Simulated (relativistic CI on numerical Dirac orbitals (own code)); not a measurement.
# Forbidden lines of Hs15+

Computed by Dirac-Coulomb-Breit CI, orbitals from a KLI potential per configuration, model QED, unscaled Slater integrals (own radial code, finite nucleus).

Configuration list (outside the closed core [Xe] 4f14 5d10): 5f7.6s2.6p6, 5f9.6s2.6p4, 5f8.6s2.6p5, 5f8.6s.6p6, 5f9.6s.6p5, 5f6.6s2.6p6.7s, 5f8.6p6.7s, 5f6.6s2.6p6.8s. Levels of other configurations are missing.

```
λ vac (nm)                      Lower                      Upper  Type   A (s⁻¹)        gf  Branching (%)
    216.27   5f9.6s2.6p4 6K°_19/2 [1]  5f9.6s2.6p4 4L°_19/2 [25]    M1  1.45e+03  2.03e-05           98.2
    255.28   5f9.6s2.6p4 6I°_17/2 [2]  5f9.6s2.6p4 4I°_15/2 [32]    M1  5.39e+02  8.42e-06           47.7
    259.00   5f9.6s2.6p4 6H°_15/2 [3]  5f9.6s2.6p4 4I°_15/2 [32]    M1  3.08e+02  4.95e-06           27.3
    261.61   5f9.6s2.6p4 6H°_15/2 [3]  5f9.6s2.6p4 6H°_13/2 [31]    M1  2.50e+02  3.58e-06           17.3
    262.21   5f9.6s2.6p4 6G°_13/2 [4]  5f9.6s2.6p4 4I°_15/2 [32]    M1  2.51e+01  4.14e-07            2.2
    264.88   5f9.6s2.6p4 6G°_13/2 [4]  5f9.6s2.6p4 6H°_13/2 [31]    M1  9.69e+01  1.43e-06            6.7
    287.59   5f9.6s2.6p4 6K°_19/2 [1]  5f9.6s2.6p4 8I°_17/2 [15]    M1  1.35e+03  3.01e-05           94.7
    291.95   5f9.6s2.6p4 6G°_13/2 [4]  5f9.6s2.6p4 6G°_11/2 [27]    M1  1.05e+03  1.62e-05           90.9
    298.97   5f9.6s2.6p4 6H°_15/2 [5]  5f9.6s2.6p4 4I°_15/2 [32]    M1  2.04e+02  4.38e-06           18.1
    302.45   5f9.6s2.6p4 6H°_15/2 [5]  5f9.6s2.6p4 6H°_13/2 [31]    M1  9.85e+02  1.89e-05           68.4
    304.34   5f9.6s2.6p4 6I°_17/2 [2]  5f9.6s2.6p4 4I°_15/2 [24]    M1  1.13e+02  2.50e-06           50.1
    309.64   5f9.6s2.6p4 6H°_15/2 [3]  5f9.6s2.6p4 4I°_15/2 [24]    M1  9.33e+01  2.15e-06           41.5
    316.55   5f9.6s2.6p4 6G°_13/2 [4]  5f9.6s2.6p4 4G°_11/2 [23]    M1  1.68e+02  3.03e-06           57.9
    331.34   5f9.6s2.6p4 6H°_15/2 [3]  5f9.6s2.6p4 6H°_13/2 [22]    M1  8.35e+02  1.92e-05           92.0
    358.96   5f9.6s2.6p4 4G°_11/2 [6]  5f9.6s2.6p4 6H°_13/2 [31]    M1  7.34e+01  1.99e-06            5.1
    391.37   5f9.6s2.6p4 6I°_17/2 [2]  5f9.6s2.6p4 6H°_15/2 [17]    M1  2.81e+02  1.03e-05           61.4
    399.70   5f9.6s2.6p4 6H°_15/2 [5]  5f9.6s2.6p4 6H°_13/2 [22]    M1  2.19e+01  7.33e-07            2.4
    407.89   5f9.6s2.6p4 6G°_13/2 [4]  5f9.6s2.6p4 6H°_15/2 [17]    M1  1.05e+02  4.21e-06           23.1
    423.16   5f9.6s2.6p4 4H°_13/2 [7]  5f9.6s2.6p4 6G°_11/2 [27]    M1  2.91e+01  9.37e-07            2.5
    424.24  5f9.6s2.6p4 6G°_13/2 [10]  5f9.6s2.6p4 4I°_15/2 [32]    M1  3.78e+01  1.63e-06            3.3
    436.70   5f9.6s2.6p4 4G°_11/2 [6]   5f9.6s2.6p4 4F°_9/2 [26]    M1  4.36e+01  1.25e-06           49.4
    449.89   5f9.6s2.6p4 6I°_17/2 [2]  5f9.6s2.6p4 8I°_17/2 [15]    M1  3.66e+01  2.00e-06            2.6
    460.93   5f9.6s2.6p4 4G°_11/2 [6]  5f9.6s2.6p4 4G°_11/2 [23]    M1  5.76e+01  2.20e-06           19.8
    465.94    5f9.6s2.6p4 4F°_9/2 [9]   5f9.6s2.6p4 4F°_7/2 [29]    M1  4.47e+01  1.16e-06           80.5
    504.36   5f9.6s2.6p4 6H°_15/2 [5]  5f9.6s2.6p4 6H°_15/2 [17]    M1  4.12e+01  2.51e-06            9.0
    507.97  5f9.6s2.6p4 6G°_13/2 [10]  5f9.6s2.6p4 6G°_11/2 [27]    M1  2.62e+01  1.22e-06            2.3
    587.41  5f9.6s2.6p4 6G°_13/2 [10]  5f9.6s2.6p4 4G°_11/2 [23]    M1  6.03e+01  3.74e-06           20.8
    605.93   5f9.6s2.6p4 6H°_15/2 [5]  5f9.6s2.6p4 8I°_17/2 [15]    M1  3.25e+01  3.22e-06            2.3
    719.65   5f9.6s2.6p4 4H°_13/2 [7]  5f9.6s2.6p4 6H°_15/2 [17]    M1  2.41e+01  3.00e-06            5.3
    797.22   5f9.6s2.6p4 6K°_19/2 [1]   5f9.6s2.6p4 6I°_17/2 [2]    M1  7.98e+00  1.37e-06          100.0
```

Terms are leading LS components. Brackets give the number of a level in order of energy, since labels repeat. The list gives strong lines, with weight on those to low levels, among the lowest 400 of 9489 levels, so that lines to higher ones, which can be the strongest, are missing. Levels whose partners in the same complex of configurations lie outside the list can be far off, and so can their lines. Rates are taken at the computed energies, electric ones in the length gauge.

At this charge energies of transitions that change n are usually good to better than 1 %, and those within a shell (Δn = 0) to a few per cent. Terms inside the open d or f shell come out 10 to 20 % too wide with unscaled integrals. Levels and lines within the n = 5 or 6 shells can be off by up to 10 % or somewhat more, and those that change n by about 2 %, since core polarisation is missing. The computed lowest level isn't the tabulated ground level, which NIST ASD gives as 5f7 8S°7/2.

LS names give the leading component of a level, which can be under half, so a name can repeat, a term be missing and a line seem to break the LS rules.

The run behind this needed 15 s on one thread (processor not recorded).
